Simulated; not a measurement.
Ag(NCMe)Cl (C₂H₃AgClN). The state is a singlet with charge 0. Geometry PBE0-D4/def2-SVP.

```tsv
atom	x (Å)	y (Å)	z (Å)
Ag1	-2.038	0.254	-1.992
N2	-0.552	0.070	-0.544
C3	0.268	-0.032	0.260
C4	1.298	-0.161	1.268
H5	2.021	-0.932	0.966
H6	0.846	-0.448	2.228
H7	1.823	0.797	1.390
Cl8	-3.667	0.453	-3.576
```

In the def2 sets Ag takes a core potential; there is no spin–orbit coupling. B3LYP takes the VWN-RPA correlation.

Estimate the orbital energies around the gap (eV) with LDA (SPW92)/def2-TZVP, r2SCAN-D4/def2-TZVPD, B3LYP-D4/def2-TZVP, PBE0-D4/def2-TZVP, PBE0-D4/def2-TZVPD.


| orbital | LDA (SPW92)/def2-TZVP | r2SCAN-D4/def2-TZVPD | B3LYP-D4/def2-TZVP | PBE0-D4/def2-TZVP | PBE0-D4/def2-TZVPD |
| --- | --- | --- | --- | --- | --- |
| HOMO−13 | -14.22 | -14.80 | -15.71 | -16.09 | -16.10 |
| HOMO−12 | -12.73 | -13.11 | -14.04 | -14.35 | -14.36 |
| HOMO−11 | -12.73 | -13.11 | -14.04 | -14.35 | -14.36 |
| HOMO−10 | -12.59 | -12.84 | -13.92 | -14.24 | -14.26 |
| HOMO−9 | -10.20 | -10.35 | -11.25 | -11.54 | -11.56 |
| HOMO−8 | -10.20 | -10.35 | -11.25 | -11.54 | -11.56 |
| HOMO−7 | -8.25 | -8.28 | -9.19 | -9.48 | -9.52 |
| HOMO−6 | -8.11 | -8.10 | -9.19 | -9.48 | -9.52 |
| HOMO−5 | -8.11 | -8.10 | -9.14 | -9.41 | -9.46 |
| HOMO−4 | -7.68 | -7.76 | -8.92 | -9.24 | -9.27 |
| HOMO−3 | -7.68 | -7.76 | -8.92 | -9.24 | -9.27 |
| HOMO−2 | -6.28 | -6.19 | -6.94 | -7.12 | -7.16 |
| HOMO−1 | -5.70 | -5.76 | -6.45 | -6.67 | -6.73 |
| HOMO | -5.70 | -5.76 | -6.45 | -6.67 | -6.73 |
| LUMO | -2.18 | -1.75 | -1.20 | -0.95 | -1.00 |
| LUMO+1 | -2.18 | -1.75 | -1.20 | -0.95 | -0.99 |
| LUMO+2 | -1.31 | -0.89 | -0.72 | -0.40 | -0.86 |
| LUMO+3 | -0.62 | -0.21 | 0.05 | 0.39 | 0.05 |
| LUMO+4 | 0.22 | 0.73 | 0.75 | 1.03 | 0.94 |
| LUMO+5 | 0.22 | 0.73 | 0.75 | 1.03 | 0.96 |

Time and hardware: 5 timed runs behind this (inputs of 8 atoms) took 0.95 to 4.5 s of wall time each (median 2.8 s), on 4 threads of Arm Neoverse V1. For example: PBE0-D4/def2-TZVP single point, 2.2 s; PBE0-D4/def2-TZVPD single point, 2.8 s; B3LYP-D4/def2-TZVP single point, 3 s; r2SCAN-D4/def2-TZVPD single point, 4.5 s. Launch command: `dft run in.yaml --threads 4 --pin off --events-out ev --progress --plain --max-ram 3916MiB`. This isn't a like-for-like benchmark. The hosts were shared, so the times are rough. The program was a development build.
